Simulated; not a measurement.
Vertical singlet–triplet gap (eV) of eight compounds of closed-shell metals: PBE beside CAM-B3LYP, computed with an electronic-structure code for isolated molecules in the bases named; differences from unrounded values. The eight are the first of their class met in an unordered collection, after screening for sound electronic states; none was chosen by its value. Functionals give these values as differences of separate SCF runs (ΔSCF), EOM-CCSD as a root; each molecule has one DFT geometry for both levels.

| molecule | basis | CAM-B3LYP | PBE | difference |
|---|---|---|---|---|
| Ga(H)(Cl)2(NH3) (Cl₂GaH₄N), SMILES N.[Cl][GaH][Cl] (of its parts, which are bonded in the computed structure), neutral, multiplicity 1 | def2-SVPD | 6.92 | 5.96 | -0.95 |
| C₂H₃ClFGa, SMILES C=[CH][Ga]([F])[Cl] | def2-SVPD | 4.09 | 4.15 | 0.05 |
| AlCl2HSe, SMILES [Cl][Al]([Cl])[SeH] | def2-SVPD | 5.15 | 4.80 | -0.35 |
| Ga(All)(H)2 (C3H7Ga), SMILES [CH2]([GaH2])C=C | def2-SVPD | 3.74 | 3.50 | -0.24 |
| C2H4AlClO, SMILES [OH][Al]([Cl])[CH]=C | def2-SVPD | 4.00 | 4.07 | 0.07 |
| Ga(Me)2(SH) (C2H7GaS), SMILES [Ga]([CH3])([SH])[CH3] | def2-SVPD | 5.28 | 4.83 | -0.45 |
| Al(H)(NCO)(OMe) (C2H4AlNO2), SMILES C[O][AlH][N]=C=O | def2-SVPD | 6.13 | 5.20 | -0.93 |
| Al(F)(OH)2(OH2) (AlFH4O3), SMILES O.[OH][Al]([OH])[F] (of its parts, which are bonded in the computed structure), neutral, multiplicity 1 | def2-SVPD | 7.37 | 6.24 | -1.13 |

PBE lies below CAM-B3LYP in 6 and above it in 2 of the eight; the mean signed difference is -0.49 and the largest -1.13 eV.
